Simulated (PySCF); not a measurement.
# How methods differ on the excitation energy of At

At [Xe] 4f14 5d10 6s2 6p5 (2P) → At [Xe] 4f14 5d10 6s1 6p6 (2S), as a difference of total energies. All numbers are calculated (PySCF 2.14, a scalar-relativistic core potential, in aug-cc-pVTZ-PP with ECP60MDF). Correlated levels: valence: 5s2 5p6 5d10 frozen. The calculations carry no spin-orbit coupling.

```json
{"method": "UHF", "excitation energy (eV)": "14.723"}
{"method": "MP2 (valence)", "excitation energy (eV)": "13.042"}
{"method": "SCS-MP2 (valence)", "excitation energy (eV)": "12.825"}
{"method": "CCSD (valence)", "excitation energy (eV)": "10.840"}
{"method": "CCSD(T) (valence)", "excitation energy (eV)": "4.912"}
```

Question: How much does correlation contribute at CCSD(T) (valence)?

Answer: 4.912 − (14.723) = -9.811 eV, measured against UHF.

The upper state lies above the first ionisation limit, where it may autoionise and the basis confines it.

The coupled-cluster amplitudes are large for the upper state (T1 above 0.03 or a double amplitude above 0.15), so a single reference is strained.
